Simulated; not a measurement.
Consider the ligand exchange at a Zn–S bond: `C[S][Zn][Cl]` + HBr → `[Cl][Zn][Br]` + CH₃SH.

Gas-phase electronic energies from the program, PBE0-D4/def2-TZVP geometries. CCSD(T)/CBS is the MP2 limit (def2-TZVPP, def2-QZVPP) plus CCSD(T) − MP2 in def2-TZVPP, frozen cores. This one scheme is used for every species. DFT in def2-TZVPP. For Br outer-core shells are correlated without core-valence functions, which leaves a few kJ/mol of doubt a bond. Scalar relativity is left out up to krypton. Each species was taken in one conformer, which may not be the lowest.

CCSD(T)/CBS gives -15.2 kcal/mol.

(1) Another level gave -14.7 kcal/mol. Which?
A. revPBE-D4/def2-TZVPP
B. BLYP/def2-TZVPP
C. PBE0/def2-TZVPP
D. BHLYP-D4/def2-TZVPP

Largest T1 diagnostic among the species: 0.013.

Results:

(1) C. PBE0 -14.7, BLYP -13.3, revPBE-D4 -12.0, BHLYP-D4 -16.5 kcal/mol.

The D4 term adds +0.8 kcal/mol with B3LYP and +0.5 kcal/mol with PBE0; it sums over pairs of atoms, weighted by their polarisabilities, and B3LYP, whose exchange is more repulsive, gets the larger term. From r2SCAN to r2SCAN0 (25 % exact exchange), in def2-TZVPP and without D4, ΔE moves by −1.5 kcal/mol.

B3LYP here is the variant with VWN-RPA as its local correlation; programs differ in this.

CCSD(T)/CBS has its own doubt, a few kJ/mol and more with outer-core shells, so smaller differences from it don't rank the levels.

Wall-clock times of runs on species here (2 to 7 atoms): revPBE-D4/def2-TZVPP single point (4 runs), 0.3 to 1.1 s each; PBE0-D4/def2-TZVPP single point (4 runs), 0.35 to 2 s each; PBE0-D4/def2-TZVP relaxation (4 runs), 2.5 to 20 s each; PBE0-D4/def2-TZVP vibrational analysis (4 runs), 3.5 to 54 s each. They ran on 2 to 4 threads of various AMD EPYC, Arm Neoverse and Intel Xeon processors. The hosts were shared, and the program was a development build.
